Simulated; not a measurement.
Reactions of C6H15N, SMILES `CCNC(C)(C)C`.

Calculated with an electronic-structure code (gas phase, PBE0-D4/def2-TZVP geometries, no zero-point term in ΔE). CBS: MP2 limit from def2 TZ/QZ plus the TZ coupled-cluster correction, frozen cores. This one scheme is used for every species, atoms too. Functionals use def2-TZVPP. B3LYP here is the variant with VWN-RPA as its local correlation; programs differ in this. Open shells (•) are unrestricted, without spin–orbit coupling. Spin–orbit coupling would lower the free atoms: a little for C. Elements past krypton have def2 core potentials. Bonds to Cd, Hf, Se are less sure, by a few kJ/mol each and by 10 to 20 or more in all where they break to atoms, as the def2 sets lack core-valence functions. Scalar relativity is left out up to krypton. One conformer a species, not always the lowest.

```
                                                                                          reaction  CCSD(T)/CBS(def2) (kJ/mol)
                                                                 `CCNC(C)(C)C` → `CCN` + `C=C(C)C`                          71
`CCNC(C)(C)C` + `C[N](C)[Hf]([OH])([Cl])[N](C)C` → `CC[O][Hf]([Cl])([N](C)C)[N](C)C` + `CC(C)(C)N`                          -5
                                                    `CCNC(C)(C)C` + H₂Se → `CC[SeH]` + `CC(C)(C)N`                           ?
                                                                 `CCNC(C)(C)C` → 6 C• + 15 H• + N•                        8589
                                  `CCNC(C)(C)C` + `[CH3][Cd][OH]` → `[CH3][Cd][O]C(C)(C)C` + `CCN`                           2
```

(1) Fill in the missing values. (An estimate is asked.)

Largest T1 diagnostic: 0.014, for `[CH3][Cd][OH]`.

Answers

(1) The calculation gave: `CCNC(C)(C)C` + H₂Se → `CC[SeH]` + `CC(C)(C)N`: -34.2 kJ/mol.

Wall times of runs on species here (3 to 28 atoms): PBE0-D4/def2-TZVPP single point (10 runs), 0.56 to 10 s each on 2 to 11 threads, plus one NVIDIA H100 GPU for 4 of the runs; PBE0-D4/def2-TZVP vibrational analysis (6 runs), 4.5 s to 5.1 min each on 2 to 4 threads. They ran on various AMD EPYC and Arm Neoverse processors (where recorded). Some hosts and some GPUs were shared with other jobs. The program was a development build.
